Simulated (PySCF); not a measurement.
BF, charge +1, doublet, geometry from GFN2-xTB (the spin is typed, not shown lowest); PySCF with PBE0/aug-cc-pVDZ, IEF-PCM(water).

This input is right and runs as meant.

Here is a job for PySCF.
```python
from pyscf import gto, scf, dft, solvent

mol = gto.Mole()
mol.atom = '''
    B    -0.00000000   -0.00000000   -0.77004203
    F     0.00000000    0.00000000    0.42780113
'''
mol.basis = 'aug-cc-pvdz'
mol.charge = 1
mol.spin = 1
mol.verbose = 4
mol.build()

mf = dft.UKS(mol)
mf.xc = 'pbe0'
mf = mf.PCM()
mf.with_solvent.method = 'IEF-PCM'
mf.with_solvent.eps = 78.3553
mf.kernel()
```

It converges to -124.24455 Eh.

Edit:
```diff
 mf.with_solvent.method = 'IEF-PCM'
-mf.with_solvent.eps = 78.3553
+mf.with_solvent.eps = 'water'
 mf.kernel()
```

### Question
What does the program do after this edit?

### Answer
Eps was given the solvent's name. The program stops before any SCF cycle: `TypeError: unsupported operand type(s) for -: 'str' and 'float'`.

Edit:
```diff
 mf.with_solvent.method = 'IEF-PCM'
-mf.with_solvent.eps = 78.3553
+mf.with_solvent.eps = 1.78
 mf.kernel()
```

### Question
Predict the outcome of the edited job.

### Answer
The optical dielectric constant of water was typed for the static one. The run ends without an error, but with the wrong result: -124.18250 Eh against -124.24455 Eh for the correct input (38.94 kcal/mol).

Edit:
```diff
 mf.xc = 'pbe0'
-mf = mf.PCM()
-mf.with_solvent.method = 'IEF-PCM'
-mf.with_solvent.eps = 78.3553
+mf.PCM()
 mf.kernel()
```

### Question
What does the program do after this edit?

### Answer
mf.PCM() returns a new object, which wasn't kept. The run ends without an error, but with the wrong result: -124.13309 Eh against -124.24455 Eh for the correct input (69.9 kcal/mol).
